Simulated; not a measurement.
`[CH3][Al]([CH3])[OH]` + `[GaH2][SeH]` → `[CH3][Al]([OH])[Se][GaH2]` + CH₄ at 400 K and 1 bar (ligand exchange at the Al–C bond).

Calculated with an electronic-structure code (gas phase, PBE0-D4/def2-TZVP geometries, no zero-point term in ΔE). CCSD(T)/CBS is the MP2 limit (def2-TZVPP, def2-QZVPP) plus CCSD(T) − MP2 in def2-TZVPP, frozen cores. This one scheme is used for every species. For Ga, Se outer-core shells are correlated without core-valence functions, which leaves a few kJ/mol of doubt a bond. Scalar relativity is left out up to krypton. One conformer a species, not always the lowest. Close contacts that the SMILES don't draw, and that count in the energies: Ga···O 2.10 Å in `[CH3][Al]([OH])[Se][GaH2]`.

```csv
species,CCSD(T)/CBS energy (Eh),H − E (kJ/mol),S (J/(mol·K))
`[CH3][Al]([CH3])[OH]`,-397.58789,257.2,400.5
`[GaH2][SeH]`,-4326.46797,77.5,311.3
`[CH3][Al]([OH])[Se][GaH2]`,-4683.65820,215.1,454.6
CH₄,-40.46206,131.3,197.2
```

H − E and S are ideal-gas, rigid-rotor, harmonic terms from PBE0-D4/def2-TZVP, for one conformer and one mirror image of each species. 1 Eh = 2625.50 kJ/mol, R = 8.31446 J/(mol·K).

**Question.** By hand: ΔE, ΔH, ΔS and ΔG.

**Answer.** ΔE = (-4683.65820) + (-40.46206) − (-397.58789) − (-4326.46797) = -0.06440 Eh = -169.1 kJ/mol. Δ(H − E) = 215.1 + 131.3 − 257.2 − 77.5 = 11.7, so ΔH = -157.4 kJ/mol. ΔS = 454.6 + 197.2 − 400.5 − 311.3 = -60.0 J/(mol·K). ΔG = -157.4 − 400 × (-60.0)/1000 = -133.4 kJ/mol.

**Question.** By hand: the equilibrium constant, and the temperature at which ΔG would vanish if ΔH and ΔS stayed fixed.

**Answer.** log₁₀ K = −ΔG/(RT ln 10) = 17.4. ΔG = 0 at ΔH/ΔS = 2623 K, far beyond where these terms or the molecules hold.

ΔH outweighs TΔS. A doubt of 5 kJ/mol in ΔE shifts log₁₀ K by 0.7 here. Other conformers and mirror images would add mixing entropy, several J/(mol·K) or more a flexible species. Modes under 60 cm⁻¹, often nearly free rotors, make the harmonic entropy too high. These are equilibria of isolated gas molecules and say nothing of rates. Largest T1 diagnostic: 0.012 (customary marks: 0.02 for closed shells, 0.045 for open ones).

Wall times of runs on species here (5 to 11 atoms): PBE0-D4/def2-TZVPP single point (4 runs), 0.25 to 7 s each on 2 threads, plus one NVIDIA H100 GPU for one of the runs; MP2/def2-QZVPP single point (3 runs), 9 to 44 s each on 2 threads, plus one NVIDIA H100 GPU for one of the runs; CCSD(T)/def2-TZVPP single point (4 runs), 0.55 s to 3.5 min each on 2 threads, plus one NVIDIA H100 GPU for one of the runs; PBE0-D4/def2-TZVP vibrational analysis (4 runs), 1.7 s to 4.7 min each on 2 threads, plus one NVIDIA H100 GPU for one of the runs. The processor was AMD EPYC 7R13 (where recorded). Some hosts and some GPUs were shared, so the times are rough. The program was a development build.
